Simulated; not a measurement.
Reactions of C3H7FGe (`FC1C[CH]1[GeH3]`).

Isolated molecules relaxed with PBE0-D4/def2-TZVP; ΔE leaves out vibrations. CCSD(T)/CBS is the MP2 limit (def2-TZVPP, def2-QZVPP) plus CCSD(T) − MP2 in def2-TZVPP, frozen cores. def2 core potentials past Kr. For Ge, Te outer-core shells are correlated without core-valence functions, which leaves a few kJ/mol of doubt a bond. Scalar relativity is left out up to krypton. One conformer a species, not always the lowest.

```tsv
reaction	CCSD(T)/CBS(def2) (kJ/mol)
`F[C@H]1C[C@@H]1[GeH3]` + `NBS` → `NB[S][GeH3]` + `FC1CC1`	-54
`F[C@H]1C[C@@H]1[GeH3]` + `NB(O)Cl` → `NB(Cl)[O][GeH3]` + `FC1CC1`	-27
`F[C@H]1C[C@@H]1[GeH3]` + `[SiH3]S` → `[SiH3][S][GeH3]` + `FC1CC1`	-61
`F[C@H]1C[C@@H]1[GeH3]` + H₂Te → `[GeH3][TeH]` + `FC1CC1`	-75
`F[C@H]1C[C@@H]1[GeH3]` + `CC(=O)O` → `CC(=O)[O][GeH3]` + `FC1CC1`	?
```

(1) Fill in the missing values. (Best estimate.)

Largest T1 diagnostic: 0.015, for `CC(=O)O`.

Answers

(1) The calculation gave: `F[C@H]1C[C@@H]1[GeH3]` + `CC(=O)O` → `CC(=O)[O][GeH3]` + `FC1CC1`: -42.3 kJ/mol.

Wall-clock times of runs on species here (3 to 12 atoms): PBE0-D4/def2-TZVPP single point (12 runs), 0.25 to 4 s each; PBE0-D4/def2-TZVP vibrational analysis (11 runs), 1.5 s to 3.2 min each. They ran on 2 to 4 threads of Arm Neoverse V1 or Intel Xeon 6975P-C (where recorded). Some hosts were shared with other jobs. The program was a development build.
